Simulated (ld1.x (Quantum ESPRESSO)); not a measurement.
## polonium (Po), RRKJ: configuration errors across variants

```
Element                 : Po
Generator               : ld1.x (Quantum ESPRESSO) 7.5
Type                    : norm-conserving RRKJ (Kleinman–Bylander form)
Functional              : revPBE
Relativity              : scalar-relativistic
Frozen core             : [Xe] 4f14
Valence charge          : 16
Reference configuration : 5d10 6s2 6p3 (charge +1)
Partial waves           : 6p (bound): rc 2.00 bohr; 5d (bound): rc 1.00 bohr; 6s (bound): rc 1.50 bohr
Local potential         : the s channel
Core correction         : none
```

All-electron excitation energies from the reference (eV): (1) 5d10 6s2 6p4 -9.150; (2) 5d10 6s2 6p2 16.918; (3) 5d10 6s2 6p1 42.317; (4) 5d10 6s1 6p4 12.147; (5) 5d10 6s1 6p5 2.289; (6) 5d10 6s2 6p0 76.766; (7) 5d10 6s2 6p3.5 -5.492.

6 further variants failed, have other tests or too few solved ones, and are left out.

A true bound ghost makes a file unfit for plane-wave use even where its test errors are small: the radial tests pick states by their node count and pass the ghost by.

Errors AE − PS in meV (a dash: test not solved or not reliable):

| change | (1) | (2) | (3) | (4) | (5) | (6) | (7) | bound ghosts |
| --- | --- | --- | --- | --- | --- | --- | --- | --- |
| base | +5.3 | -7.0 | -15 | -13 | -17 | -18 | +2.9 | none |
| all radii scaled by about 0.83 (s 1.24, p 1.66, d 0.82 bohr) | +9.0 | +7.0 | +71 | +20 | +94 | +238 | +4.2 | p, s (extra level of the local part) |
| all radii scaled by about 1.37 (s 2.06, p 2.74, d 1.38 bohr) | +5.8 | -5.3 | -4.2 | -14 | -13 | +17 | +3.1 | none |

(1) Give the same row for: all radii scaled by about 0.89 (s 1.34, p 1.78, d 0.90 bohr).

Results:

(1) +8.2, -0.1, +24, +68, +82, +99, +3.9; bound ghosts: p.

Timing: 4 timed runs behind this took 2.2 to 3.4 s of wall time each, on one thread (processor not recorded).
